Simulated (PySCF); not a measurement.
**Spin states and ions at one geometry of [Pb(CCH)3]−**

PySCF 2.14.0, RKS BP86, Pb def2-SVP with ECP60, C def2-SVP, H def2-SVP; non-relativistic Hamiltonian with scalar-relativistic core potentials where named; density fitting; no spin-orbit coupling; singlets restricted, open shells unrestricted. The geometry is relaxed for charge -1, singlet, vacuum:

```xyz
10

Pb    0.0000    0.0000    0.6619
C     2.0061    0.0000   -0.5639
C     3.1734    0.0000   -0.9809
H     4.1765    0.0001   -1.3890
C    -1.0031    1.7373   -0.5639
C    -1.5867    2.7482   -0.9809
H    -2.0883    3.6170   -1.3890
C    -1.0030   -1.7373   -0.5639
C    -1.5866   -2.7482   -0.9809
H    -2.0882   -3.6170   -1.3890
```

Energies count from the relaxed state; an electron taken off or put on is at rest in vacuum. Charges and spins are Mulliken's.

```
                     state  energy (eV)  spin squared  charge on Pb1 (e)  spin on Pb1 (e)  dipole about the centre of mass (D)
charge -1, singlet, vacuum         0.00          0.00               0.30             0.00                                 4.12
charge -1, triplet, vacuum         4.35          2.00               0.09             1.03                                 3.61
```

What does the state charge 0, doublet, vacuum give?

energy (eV) 3.82, spin squared 0.75, charge on Pb1 (e) 0.64, spin on Pb1 (e) 0.26, dipole about the centre of mass (D) 1.79.

With an electron taken off (doublet) the charges change, summed by element, by Pb +0.34 e, C +0.42 e, H +0.24 e. The vertical ionisation energy is 3.82 eV, against −ε(HOMO) = 1.43 eV of the relaxed state. The level lies 2.4 eV too high, as is usual for semilocal functionals and global hybrids, which keep a self-interaction error.

Open shells may have lower solutions than those found.

Run times: 4 timed runs behind this (inputs of 10 atoms) needed 6.9 to 53 s of wall time each, on 2 threads of Arm Neoverse V2. The hosts were shared with other jobs.
